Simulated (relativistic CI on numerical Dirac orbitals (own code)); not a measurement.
Forbidden transitions in Es59+

Computed by Dirac-Coulomb-Breit CI, separate exchange-only KLI orbitals for each configuration, model QED (radiative potential, 1s self-energy scaled to tabulated hydrogen-like ionisation energies), unscaled Slater integrals (own radial code, finite nucleus).

CI space (outside the closed core [Ar] 3d10): 4s2.4p6.4d4, 4s2.4p6.4d3.4f, 4s2.4p5.4d5, 4s2.4p5.4d4.4f, 4s.4p6.4d5, 4s.4p6.4d4.4f, 4s2.4p6.4d2.4f.5s, 4s2.4p6.4d3.5s, 4s2.4p6.4d3.5p, 4s2.4p6.4d3.5d, 4s2.4p5.4d4.5s, 4p6.4d5.4f, 4s2.4p6.4d3.5f, 4s.4p6.4d3.4f.5s, 4s2.4p6.4d2.5s.5p, 4s2.4p6.4d3.6s, 4s2.4p6.4d3.6p, 4s2.4p6.4d3.6f, 4s2.4p6.4d3.7p, 4p6.4d6, 4p5.4d7, 4p5.4d6.4f, 4s2.4p6.4d2.5s2, 4s2.4p6.4d.4f.5s2, 4s2.4p5.4d2.4f.5s2, 4s.4p6.4d2.4f.5s2. Double excitations out of closed p, d and f shells are left out; levels of such configurations are missing from the list, as are those of other unlisted configurations, and high levels can miss mixing partners. These lack a partner that the ground configuration has and come out too high: 4s2.4p5.4d4.5s.

| λ vac (Å) | Lower | Upper | Type | A (s⁻¹) | E lower (cm⁻¹) | E upper (cm⁻¹) |
| --- | --- | --- | --- | --- | --- | --- |
| 132.90 | 4s2.4p6.4d4 3F_3 [5] | 4s2.4p6.4d4 3F_2 [16] | M1 | 4.31e+06 | 729629 | 1482094 |
| 135.54 | 4s2.4p6.4d4 5D_4 [20] | 4s2.4p6.4d4 3F_4 [32] | M1 | 7.43e+06 | 2011841 | 2749627 |
| 136.16 | 4s2.4p6.4d4 5D_2 [6] | 4s2.4p6.4d4 3D_1 [22] | M1 | 6.10e+06 | 1311386 | 2045817 |
| 136.66 | 4s2.4p6.4d4 3F_3 [21] | 4s2.4p6.4d4 3F_4 [32] | M1 | 4.65e+06 | 2017871 | 2749627 |
| 141.55 | 4s2.4p6.4d4 5D_2 [6] | 4s2.4p6.4d4 3F_3 [21] | M1 | 7.16e+06 | 1311386 | 2017871 |
| 142.69 | 4s2.4p6.4d4 3F_4 [3] | 4s2.4p6.4d4 3F_3 [13] | M1 | 2.67e+06 | 695746 | 1396564 |
| 143.30 | 4s2.4p6.4d4 3H_5 [10] | 4s2.4p6.4d4 3H_6 [24] | M1 | 2.80e+06 | 1356319 | 2054154 |
| 146.70 | 4s2.4p6.4d4 3H_4 [8] | 4s2.4p6.4d4 5D_4 [20] | M1 | 7.93e+06 | 1330198 | 2011841 |
| 146.71 | 4s2.4p6.4d4 1I_6 [11] | 4s2.4p6.4d4 3H_6 [24] | M1 | 2.41e+06 | 1372553 | 2054154 |
| 146.85 | 4s2.4p6.4d4 5D_1 [2] | 4s2.4p6.4d4 5D_0 [7] | M1 | 1.26e+07 | 634353 | 1315298 |
| 147.16 | 4s2.4p6.4d4 5D_3 [9] | 4s2.4p6.4d4 3F_3 [21] | M1 | 4.22e+06 | 1338351 | 2017871 |
| 147.70 | 4s2.4p6.4d4 5D_1 [2] | 4s2.4p6.4d4 5D_2 [6] | M1 | 7.90e+06 | 634353 | 1311386 |
| 148.48 | 4s2.4p6.4d4 5D_3 [9] | 4s2.4p6.4d4 5D_4 [20] | M1 | 2.62e+06 | 1338351 | 2011841 |
| 149.19 | 4s2.4p6.4d4 5D_2 [4] | 4s2.4p6.4d4 3D_1 [12] | M1 | 5.18e+06 | 716518 | 1386801 |
| 151.38 | 4s2.4p6.4d4 3F_4 [3] | 4s2.4p6.4d4 3H_5 [10] | M1 | 2.80e+06 | 695746 | 1356319 |
| 154.48 | 4s2.4p6.4d4 3G_4 [14] | 4s2.4p6.4d4 3G_5 [23] | M1 | 2.38e+06 | 1404305 | 2051621 |
| 157.62 | 4s2.4p6.4d4 3F_4 [3] | 4s2.4p6.4d4 3H_4 [8] | M1 | 5.30e+06 | 695746 | 1330198 |
| 157.64 | 4s2.4p6.4d4 3P_0 [1] | 4s2.4p6.4d4 5D_1 [2] | M1 | 5.87e+06 | 0 | 634353 |
| 160.81 | 4s2.4p6.4d4 5D_2 [4] | 4s2.4p6.4d4 5D_3 [9] | M1 | 2.39e+06 | 716518 | 1338351 |
| 164.28 | 4s2.4p6.4d4 3F_3 [5] | 4s2.4p6.4d4 5D_3 [9] | M1 | 3.44e+06 | 729629 | 1338351 |

Terms are leading LS components. Brackets give the number of a level in order of energy, since labels repeat. The list gives strong lines, with weight on those to low levels, among the lowest 400 of 8893 levels, so that lines to higher ones, which can be the strongest, are missing. Levels whose partners in the same complex of configurations lie outside the list can be far off, and so can their lines. Rates are taken at the computed energies, electric ones in the length gauge.

At this charge energies of transitions that change n are usually good to better than 1 %, and those within a shell (Δn = 0) to a few per cent.

LS names give the leading component of a level, which can be under half, so a name can repeat, a term be missing and a line seem to break the LS rules.

The run behind this took 15 s (wall time) on one thread of Arm Neoverse V1. The host was shared, so the time is rough.
